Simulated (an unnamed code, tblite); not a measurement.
Spin states of cis-[Co(NCS)2(en)2]+ (C6H16CoN6S2⁺), formally d⁶, each relaxed with PBE-D4/def2-SVP in the unnamed code. Electronic energies in the gas phase.

The xTB rows come from tblite. HSE06 is defined as in plane-wave codes, on full-range PBE exchange. Single mean-field runs in def2-TZVP are fitted with def2-universal-jkfit. HOMO above LUMO, or a gap near zero within one spin, warns that the state may not be the lowest or that an electron is smeared out. The name describes the singlet; other states may take another shape.

Singlet geometry:

```xyz
31

Co    0.0332    0.0750    0.2465
N     1.1877   -0.5557    1.6109
C     1.7377   -0.0698    2.5850
S     2.5047    0.4746    3.8683
N    -0.7398    1.4565    1.2896
C    -0.8806    1.6726    2.4823
S    -1.1206    2.0409    4.0109
N     0.7235   -1.5065   -0.8439
C     0.0900   -2.7268   -0.2669
C    -1.3550   -2.3964    0.0767
N    -1.3340   -1.1743    0.9111
H     0.5709   -1.4750   -1.8637
H     1.7426   -1.5639   -0.7000
H     0.1594   -3.5988   -0.9489
H     0.6463   -2.9677    0.6603
H    -1.9448   -2.1862   -0.8408
H    -1.8477   -3.2479    0.5918
H    -0.9800   -1.3820    1.8605
H    -2.2667   -0.7532    1.0318
N     1.4167    1.3541   -0.3184
C     1.0897    1.8970   -1.6561
C    -0.4165    2.1081   -1.6962
N    -1.0771    0.8358   -1.2861
H     1.3341    2.0871    0.4067
H     2.3787    0.9898   -0.2570
H     1.6318    2.8424   -1.8690
H     1.4089    1.1592   -2.4226
H    -0.7042    2.8731   -0.9484
H    -0.7550    2.4547   -2.6941
H    -1.2215    0.2288   -2.1076
H    -2.0125    1.0548   -0.9124
```

Triplet geometry (C2 within 0.1 Å):

Cartesian coordinates in Å:
```
Co -0.387 0.068 0.387
N -2.293 -0.313 0.226
C -2.901 -1.364 0.247
S -3.657 -2.775 0.259
N -0.130 0.736 2.200
C 0.040 1.863 2.621
S 0.284 3.362 3.127
N -0.337 -0.397 -1.772
C -0.972 0.785 -2.407
C -0.489 2.041 -1.695
N -0.772 1.896 -0.249
H 0.588 -0.571 -2.192
H -0.898 -1.239 -1.964
H -0.769 0.847 -3.497
H -2.067 0.683 -2.276
H 0.606 2.172 -1.824
H -0.976 2.946 -2.116
H -1.788 1.968 -0.068
H -0.322 2.638 0.314
N -0.066 -1.749 1.089
C 1.328 -2.187 0.853
C 2.254 -1.009 1.122
N 1.820 0.139 0.286
H -0.239 -1.615 2.099
H -0.756 -2.449 0.766
H 1.596 -3.055 1.492
H 1.413 -2.523 -0.202
H 2.161 -0.700 2.182
H 3.313 -1.292 0.946
H 2.249 0.078 -0.649
H 2.164 1.019 0.697
```

Quintet geometry (C2 within 0.1 Å):

Cartesian coordinates in Å:
```
Co -0.138 -0.362 -0.359
N -1.393 -0.250 -1.805
C -1.989 -0.245 -2.855
S -2.794 -0.237 -4.240
N 0.473 -2.165 -0.591
C 0.618 -3.357 -0.718
S 0.825 -4.936 -0.890
N -0.940 1.634 0.313
C -2.263 1.369 0.921
C -2.152 0.186 1.876
N -1.601 -0.968 1.142
H -0.359 2.191 0.957
H -1.056 2.206 -0.534
H -2.681 2.254 1.448
H -2.961 1.118 0.097
H -1.459 0.431 2.709
H -3.141 -0.027 2.337
H -2.320 -1.393 0.537
H -1.289 -1.715 1.776
N 1.442 0.551 -1.556
C 2.591 0.967 -0.732
C 2.771 -0.034 0.404
N 1.508 -0.143 1.166
H 1.696 -0.244 -2.162
H 1.130 1.299 -2.190
H 3.533 1.056 -1.315
H 2.375 1.977 -0.320
H 2.991 -1.036 -0.017
H 3.635 0.254 1.040
H 1.433 0.630 1.842
H 1.511 -1.009 1.721
```

Run but left out: B2PLYP/def2-TZVP (singlet: restricted singlet, unstable in another Hartree–Fock run and untested here).

Only these spin states were relaxed.

Estimate which spin state lies lowest at each of these levels, and by how much: GFN1-xTB; GFN2-xTB; PBE-D4/def2-TZVP; r2SCAN-D4/def2-TZVP; PBE0-D4/def2-TZVP; HSE06-D4/def2-TZVP; ωB97M-V/def2-TZVP.


```json
{"level": "GFN1-xTB", "triplet − singlet (kcal/mol)": "26.2", "quintet − singlet (kcal/mol)": "54.5", "lowest of these": "singlet", "remarks": "–"}
{"level": "GFN2-xTB", "triplet − singlet (kcal/mol)": "25.1", "quintet − singlet (kcal/mol)": "46.7", "lowest of these": "singlet", "remarks": "–"}
{"level": "PBE-D4/def2-TZVP", "triplet − singlet (kcal/mol)": "15.8", "quintet − singlet (kcal/mol)": "23.1", "lowest of these": "singlet", "remarks": "gap within one spin near zero (quintet), restricted SCF unstable in HF (singlet)"}
{"level": "r2SCAN-D4/def2-TZVP", "triplet − singlet (kcal/mol)": "15.6", "quintet − singlet (kcal/mol)": "17.2", "lowest of these": "singlet", "remarks": "restricted SCF unstable in HF (singlet)"}
{"level": "PBE0-D4/def2-TZVP", "triplet − singlet (kcal/mol)": "13.6", "quintet − singlet (kcal/mol)": "12.8", "lowest of these": "singlet", "remarks": "restricted SCF unstable in HF (singlet)"}
{"level": "HSE06-D4/def2-TZVP", "triplet − singlet (kcal/mol)": "13.2", "quintet − singlet (kcal/mol)": "11.8", "lowest of these": "singlet", "remarks": "restricted SCF unstable in HF (singlet)"}
{"level": "ωB97M-V/def2-TZVP", "triplet − singlet (kcal/mol)": "19.5", "quintet − singlet (kcal/mol)": "24.8", "lowest of these": "singlet", "remarks": "restricted SCF unstable in HF (singlet)"}
```

Change of the quintet − singlet gap on mixing in exact exchange, in kcal/mol: PBE to PBE0 (25 % exact exchange) -10.3. The xTB methods have no term that favours high spin, so they put low spin too low.

```tsv
state	donor atoms	mean metal–ligand distance (Å)	range (Å)	Mulliken spin on the metal (PBE0)
singlet	6	1.968	1.90–2.04	0
triplet	6	2.044	1.95–2.21	1.74
quintet	6	2.118	1.92–2.25	2.89
```

⟨S²⟩ at PBE0-D4/def2-TZVP: singlet 0.00 (pure 0.00), triplet 2.06 (pure 2.00), quintet 6.03 (pure 6.00).

Timing (inputs of 31 atoms), wall time on AMD EPYC 7R13: PBE-D4/def2-TZVP single point in the unnamed code (3 runs), 4.6 to 6 s each on one NVIDIA H100 GPU, with 2 threads; r2SCAN-D4/def2-TZVP single point in the unnamed code (3 runs), 4 to 9 s each on one NVIDIA H100 GPU, with 2 threads; PBE0-D4/def2-TZVP single point in the unnamed code (3 runs), 5 to 8.5 s each on one NVIDIA H100 GPU, with 2 threads; wB97M-V/def2-TZVP single point in the unnamed code (3 runs), 6.5 to 25 s each on one NVIDIA H100 GPU, with 2 threads; PBE-D4/def2-SVP relaxation in the unnamed code (3 runs), 50 to 79 s each on one NVIDIA H100 GPU, with 2 threads. The hosts and some GPUs were shared, so the times are rough. The unnamed code was a development build.
